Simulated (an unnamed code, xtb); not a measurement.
# Two structures of CHFInSi

We compare a, a doublet given by its coordinates, with b, `F/[Si]=[CH]/[In]`, a doublet. Both are isolated molecules in the gas phase, relaxed with PBE0-D3(BJ)/def2-SVP.

a (Å):

```xyz
5

C    -0.0596    3.4864    0.0937
F    -2.3477    2.5083    1.0454
In   -0.6167    3.9269    2.1847
Si   -1.4237    2.5156   -0.4019
H     0.8453    3.8212   -0.4253
```

Close contacts (Å): C1–In3 2.21, C1–Si4 1.75, F2–In3 2.51, F2–Si4 1.72, In3–Si4 3.06, C1–H5 1.10.

b (Å):

```yaml
atoms:
  - { symbol: C, position_ang: [0.3916, 0.0666, -0.0494] }
  - { symbol: F, position_ang: [-1.7430, 2.0221, -0.8498] }
  - { symbol: In, position_ang: [1.0016, -2.0127, 0.3998] }
  - { symbol: Si, position_ang: [-1.2009, 0.5217, -0.5038] }
  - { symbol: H, position_ang: [1.0828, 0.9298, -0.0016] }
```

Q: Estimate which is lower in electronic energy at CCSD(T)/def2-SVP, and by roughly how much.

A: The CCSD(T)/def2-SVP calculation puts structure a lower, by 0.526 eV.

Level by level:

```tsv
level	geometry	E(b) − E(a) (eV)	departure from the last row (eV)	job, with rough time for the two
PBE0-D3(BJ)/def2-SVP	PBE0-D3(BJ)/def2-SVP	+0.547	+0.021	optimisation, 2.3 min
HF/def2-SVP	PBE0-D3(BJ)/def2-SVP	+0.311	−0.214	part of the CCSD(T) run
MP2/def2-SVP	PBE0-D3(BJ)/def2-SVP	+0.315	−0.211	part of the CCSD(T) run
CCSD(T)/def2-SVP	PBE0-D3(BJ)/def2-SVP	+0.526		single point, 43 s
```

The levels shown agree on the order. The largest departure from CCSD(T)/def2-SVP is that of HF/def2-SVP, 0.214 eV. Levels run at GFN2-xTB geometries aren't shown. MP2 in a larger basis moves the difference by −0.194 eV, a step that isn't added because spin contamination makes open-shell MP2 unreliable in this search.

With harmonic frequencies from PBE0-D3(BJ)/def2-SVP (ideal gas, rigid rotor, one conformer each, 298.15 K, 1 atm): on the last row, ΔE + ΔZPE = +0.503, ΔH = +0.518, ΔG = +0.467 eV.

The T1 diagnostic of structure a is large, so the coupled-cluster value is less sure. Open shells are spin-unrestricted, with notable spin contamination under HF/def2-SVP, MP2/def2-SVP, CCSD(T)/def2-SVP. The correlated steps freeze 11 core orbitals; the filled d shell of In is correlated, in a basis made for valence electrons. Atoms past krypton carry core potentials in the def2 sets and no spin–orbit term is included. Run with the unnamed code; the last row on 1 thread of Intel(R) Xeon(R) Platinum 8375C CPU @ 2.90GHz (Ice Lake) on a shared host.

Cost: 14 timed runs behind this (inputs of 5 atoms), on one thread of Intel Xeon Platinum 8375C (Ice Lake). The machines were shared with other jobs. The unnamed code was a development build.
